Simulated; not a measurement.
## Ligand exchange: InH2F + CHF3O → InH2(OH) + CF4

Species: InH2F `[F][InH2]`, singlet; CHF3O `OC(F)(F)F`, singlet; InH2(OH), singlet; CF4 (tetrafluoromethane) `FC(F)(F)F`, singlet. The partners trade F for OH: In–F and C–OH bonds give way to In–OH and C–F.

Shapes, held fixed at every level: PBE0-D4/def2-TZVP. Programs: an electronic-structure code. The zero-point and thermal change to 298 K, harmonic and unscaled (PBE0-D4/def2-TZVP), is -1.6 kJ/mol.

```csv
level,kind,ΔH(298 K) (kJ/mol),less CCSD(T)/def2-TZVPP
HF/def2-SVP,Hartree–Fock,+57.7,+19.0
HF/def2-TZVPP,Hartree–Fock,+48.6,+9.9
r2SCAN0-D4/def2-TZVPP,global hybrid,+44.9,+6.2
wB97M-V/def2-TZVPP,range-separated hybrid,+44.8,+6.1
MP2/def2-SVP,perturbation theory,+46.0,+7.3
MP2/def2-TZVPP,perturbation theory,+37.7,-1.0
CCSD(T)/def2-SVP,coupled cluster or CI,+45.3,+6.6
CCSD(T)/def2-TZVPP,coupled cluster or CI,+38.7,0.0
```

The highest level, CCSD(T)/def2-TZVPP, gives ΔH(298 K) = +38.7 kJ/mol; the levels span +37.7 to +57.7. The column of differences is taken from that level and isn't an error. No measured value is set beside it here. For atoms past krypton def2 sets carry core potentials with scalar relativity. Outer-core shells of In are correlated in most correlated rows, in sets that cover them unevenly.

Cost: 20 timed runs behind this (inputs of 4 to 6 atoms) took 0.7 to 60 s of wall time each (median 4.4 s), on 2 threads of AMD EPYC 7R13 (where recorded). Some hosts were shared with other jobs. The program was a development build.
